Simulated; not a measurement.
Reactions of `CC(C)[O][Sn][O]C(C)C`.

Program: an electronic-structure code. Geometries: PBE0-D4/def2-TZVP. ΔE: electronic, gas phase. CCSD(T)/CBS is the MP2 limit (def2-TZVPP, def2-QZVPP) plus CCSD(T) − MP2 in def2-TZVPP, frozen cores. def2 core potentials past Kr. For Ge, Sn outer-core shells are correlated without core-valence functions, which leaves a few kJ/mol of doubt a bond. Scalar relativity is left out up to krypton. One conformer a species, not always the lowest.

**Question.** Order these by ΔE at CCSD(T)/CBS, lowest first. (Estimate.)
A. `CC(C)[O][Sn][O]C(C)C` + `[OH][Ge][SH]` → `CC(C)[O][Sn][SH]` + `CC(C)[O][Ge][OH]`
B. `CC(C)[O][Sn][O]C(C)C` + `F[SiH](F)Cl` → `CC(C)[O][Sn][F]` + `CC(C)O[SiH](F)Cl`
C. `CC(C)[O][Sn][O]C(C)C` + `OBS` → `CC(C)OBS` + `CC(C)[O][Sn][OH]`

**Answer.** A (-0.19 eV), B (-0.09 eV), C (+0.04 eV).

Largest T1 diagnostic: 0.016, for `CC(C)[O][Sn][F]`.

Wall-clock times of runs on species here: PBE0-D4/def2-TZVP vibrational analysis (3 runs), 20 to 52 s each. They ran on 2 threads (processor not recorded). Development build of the program.
